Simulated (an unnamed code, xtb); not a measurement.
# Two isomers of C7H7F

We compare X, `Cc1ccc(F)cc1`, a singlet, with Y, `C=C1C=CCC(F)=C1`, a singlet. Both are isolated molecules in the gas phase, relaxed with r2SCAN-D4/def2-SVP.

Problem. Estimate E(Y) − E(X) at the level CCSD(T)/def2-SVP + ΔMP2/def2-TZVPP.

Solution. Calculated at CCSD(T)/def2-SVP + ΔMP2/def2-TZVPP: E(Y) − E(X) = +109.6 kJ/mol, so structure X lies lower.

How the difference moves with the method:

```json
{"level": "GFN2-xTB", "geometry": "GFN2-xTB", "E(Y) − E(X) (kJ/mol)": "+121.4", "departure from the last row (kJ/mol)": "+11.8", "job, with rough time for the two": "optimisation"}
{"level": "HF/STO-3G", "geometry": "GFN2-xTB", "E(Y) − E(X) (kJ/mol)": "+164.2", "departure from the last row (kJ/mol)": "+54.6", "job, with rough time for the two": "single point, 0.38 s"}
{"level": "r2SCAN-D4/def2-SVP//GFN2-xTB", "geometry": "GFN2-xTB", "E(Y) − E(X) (kJ/mol)": "+124.7", "departure from the last row (kJ/mol)": "+15.1", "job, with rough time for the two": "single point, 3.8 s"}
{"level": "r2SCAN-D4/def2-SVP", "geometry": "r2SCAN-D4/def2-SVP", "E(Y) − E(X) (kJ/mol)": "+124.2", "departure from the last row (kJ/mol)": "+14.6", "job, with rough time for the two": "optimisation, 28 s"}
{"level": "HF/def2-SVP", "geometry": "r2SCAN-D4/def2-SVP", "E(Y) − E(X) (kJ/mol)": "+121.6", "departure from the last row (kJ/mol)": "+11.9", "job, with rough time for the two": "part of the CCSD(T) run"}
{"level": "MP2/def2-SVP", "geometry": "r2SCAN-D4/def2-SVP", "E(Y) − E(X) (kJ/mol)": "+138.1", "departure from the last row (kJ/mol)": "+28.4", "job, with rough time for the two": "part of the CCSD(T) run"}
{"level": "CCSD(T)/def2-SVP", "geometry": "r2SCAN-D4/def2-SVP", "E(Y) − E(X) (kJ/mol)": "+114.4", "departure from the last row (kJ/mol)": "+4.8", "job, with rough time for the two": "single point"}
{"level": "CCSD(T)/def2-SVP + ΔMP2/def2-TZVPP", "geometry": "r2SCAN-D4/def2-SVP", "E(Y) − E(X) (kJ/mol)": "+109.6", "departure from the last row (kJ/mol)": "", "job, with rough time for the two": "single point, 1.7 min"}
```

As drawn, Y has 3 C=C, 3 C–C in place of 6 C∷C (∷ is an aromatic bond). Structure X has a 6-membered ring (with an aromatic ring), Y a 6-membered ring.

The levels shown agree on the order. The largest departure from CCSD(T)/def2-SVP + ΔMP2/def2-TZVPP is that of HF/STO-3G, 54.6 kJ/mol. The last row adds to CCSD(T) the change of the MP2 difference between the two basis sets, here −4.8 kJ/mol.

With thermal terms from frequencies at re-optimised GFN2-xTB minima (ideal gas, soft modes damped towards free rotors, one conformer each, 298.15 K, 1 atm): the zero-point term adds −2.7 kJ/mol; ΔH is +106.3 and ΔG +108.6 kJ/mol.

The correlated steps freeze 8 core orbitals. Programs: unnamed code, xtb 6.7.1; the last row on 4 threads of Arm Neoverse V1 on a shared host.
